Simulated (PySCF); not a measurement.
Gas-phase reaction: 2 Ga(CH3)3 + t-C2H2Cl2 = 2 GaCl + 2 C3H7 (i-propyl) + 2 CH3

Computed with PySCF and rigid-rotor harmonic-oscillator thermochemistry at 1 bar. † marks an energy on the PBE0/def2-TZVP geometry and frequencies; other levels use their own. Open shells (unrestricted): C3H7 (i-propyl) (multiplicity 2), CH3 (multiplicity 2); the rest are closed-shell singlets. Ga: all electrons, no relativistic terms. Methyl groups turn as free rotors in Ga(CH3)3. The harmonic model lacks anharmonicity and excited electronic states, which grow with temperature; levels with a mode under 35 cm⁻¹ are left out. Internal rotation in C3H7 (i-propyl) is treated as a harmonic vibration of one conformer, which makes the entropy rough.

```csv
level,"ΔE electronic, kJ","ΔH°(298 K), kJ","ΔS°(298 K), J/K","ΔG°(600 K), kJ"
BLYP/def2-TZVP†,251,242,455,-31
PBE/def2-SVP,328,319,451,48
PBE0/def2-QZVP†,334,325,455,52
PBE0/def2-TZVP,331,322,455,49
LDA/def2-TZVP†,524,515,455,241
```
ΔH° is lowest at BLYP/def2-TZVP† and highest at LDA/def2-TZVP†. No reference value is set beside these.
